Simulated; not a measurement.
Input:
A basis named .json is the Basis Set Exchange file of that set.

Input:
```yaml
crystal:
  periodic: [false, false, false]
  atoms:
    - {symbol: Tl, position_ang: [0.00000000, 0.00000000, 0.00000000]}
basis:
  gaussian:
    orbitals: def2-QZVPPD.json
total_charge: 1
magnetization: {spin_polarized: false}
correlation: {method: ccsd_t, electrons: outside_noble_gas}
scf: {lower_state_search: full}
```

**Question.** What final total energy does it print?

**Answer.** -171.35924 Eh (CCSD(T)/def2-QZVPPD). The basis has 88 functions.
